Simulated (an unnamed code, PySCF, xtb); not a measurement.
Gas-phase reaction 2 R1 → P1, each structure at its B3LYP-D3(BJ)/def2-SVP stationary point, reached from a drawn start (curvature not checked).
R1: Cl3In (SMILES [Cl][In]([Cl])[Cl]), charge 0, multiplicity 1.
P1: Cl6In2 (SMILES [Cl][In-]1([Cl])[Cl+][In-]([Cl])([Cl])[Cl+]1), charge 0, multiplicity 1.

```csv
level,reaction energy (kJ/mol)
GFN1-xTB,-160.4
GFN2-xTB,-165.5
HF/def2-SVP,-116.9
HF/def2-TZVPP,-88.0
HF/def2-QZVPP,-90.3
SVWN5/def2-TZVPP,-140.4
PBE/def2-TZVPP,-100.3
PBE-D3(BJ)/def2-TZVPP,-116.8
PBE-D4/def2-TZVPP,-118.3
BLYP/def2-TZVPP,-77.8
BLYP-D3(BJ)/def2-TZVPP,-116.3
BLYP-D4/def2-TZVPP,-112.2
r2SCAN/def2-TZVPP,-123.4
r2SCAN-D3(BJ)/def2-TZVPP,-129.6
r2SCAN-D4/def2-TZVPP,-128.7
B3LYP/def2-TZVPP,-90.0
B3LYP-D3(BJ)/def2-TZVPP,-122.9
B3LYP-D4/def2-TZVPP,-118.9
PBE0/def2-TZVPP,-107.0
PBE0-D3(BJ)/def2-TZVPP,-124.4
PBE0-D4/def2-TZVPP,-123.6
M06-2X/def2-TZVPP,-138.0
wB97X-V/def2-TZVPP,-125.8
wB97M-V/def2-TZVPP,-127.6
MP2/def2-SVP,-149.9
MP2/def2-TZVPP,-125.1
MP2/def2-QZVPP,-128.3
SCS-MP2/def2-SVP,-144.0
SCS-MP2/def2-TZVPP,-116.7
SCS-MP2/def2-QZVPP,-119.5
CCSD/def2-SVP,-143.2
CCSD(T)/def2-SVP,-146.3
```

P less R. No zero-point or thermal terms; no spin–orbit coupling.

Cores are frozen in the correlated methods. In cc and def2 sets filled d and f shells under p-block atoms count as core.

Codes used: unnamed code; PySCF for M06-2X and the D3/D4 terms; xtb for the GFN methods. Each number belongs to the level named beside it. Elements past Kr take the def2 small-core potentials, without spin–orbit coupling.
